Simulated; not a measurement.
Reactions of CH$_{9}$GeNSi (`C[SiH2][NH][GeH3]`).

Calculated with an electronic-structure code (gas phase, PBE0-D4/def2-TZVP geometries, no zero-point term in ΔE). CBS: MP2 limit from def2 TZ/QZ plus the TZ coupled-cluster correction, frozen cores. This one scheme is used for every species, atoms too. DFT in def2-TZVPP. B3LYP here is the variant with VWN-RPA as its local correlation; programs differ in this. Open shells (•) are unrestricted, without spin–orbit coupling. Spin–orbit coupling would lower the free atoms: a little for C, Si; clearly for Ge. For Br, Ge outer-core shells are correlated without core-valence functions, so the limit isn't a true one: a few kJ/mol of doubt a bond, and 10 to 20 or more in all where bonds break to atoms. Scalar relativity is left out up to krypton. Each species was taken in one conformer, which may not be the lowest.

| reaction | PBE-D4 (kJ/mol) | r2SCAN-D4 (kJ/mol) | B3LYP-D4 (kJ/mol) | CCSD(T)/CBS(def2) (kJ/mol) |
| --- | --- | --- | --- | --- |
| `C[SiH2][NH][GeH3]` → `[NH][GeH3]`• + `C[SiH2]`• | 444 | 437 | 448 | 478 |
| `C[SiH2][NH][GeH3]` → C• + Ge• + 9 H• + N• + Si• | 4212 | 4208 | 4219 | 4232 |
| `C[SiH2][NH][GeH3]` + `OB[SiH3]` → `C[SiH2]OB[SiH3]` + `[NH2][GeH3]` | -25 | -30 | -31 | -29 |
| `C[SiH2][NH][GeH3]` + HCl → `Cl[SiH2][NH][GeH3]` + CH₄ | -116 | -121 | -120 | -118 |
| `C[SiH2][NH][GeH3]` + `C[SiH](S)Cl` → `C[SiH2]S[SiH](C)Cl` + `[NH2][GeH3]` | -22 | -15 | -12 | -12 |
| `C[SiH2][NH][GeH3]` → `[NH2][GeH3]` + `C[SiH]` | 285 | 309 | 289 | 296 |
| `C[SiH2][NH][GeH3]` + `NCF` → `C[SiH2]NCF` + `[NH2][GeH3]` | 14 | 14 | 15 | 16 |
| `C[SiH2][NH][GeH3]` + `[AlH2][SH]` → `C[S][AlH2]` + `[SiH3][NH][GeH3]` | 63 | 68 | 64 | 67 |
| `C[SiH2][NH][GeH3]` + HBr → `C[SiH2]Br` + `[NH2][GeH3]` | -44 | -43 | -37 | -40 |
| `C[SiH2][NH][GeH3]` + `CN[SiH2]O` → `C[N]([GeH3])[SiH2]O` + `C[SiH2]N` | 2 | 2 | 3 | 1 |

Largest T1 diagnostic: 0.014, for `OB[SiH3]`.

Wall times of runs on species here (2 to 15 atoms): PBE-D4/def2-TZVPP single point (22 runs), 0.25 to 5.5 s each on 2 to 4 threads, plus one NVIDIA H100 GPU for 2 of the runs; PBE0-D4/def2-TZVP vibrational analysis (19 runs), 1.5 s to 2.9 min each on 2 to 4 threads. They ran on various AMD EPYC and Arm Neoverse processors (where recorded). Some hosts and some GPUs were shared, so the times are rough. The program was a development build.
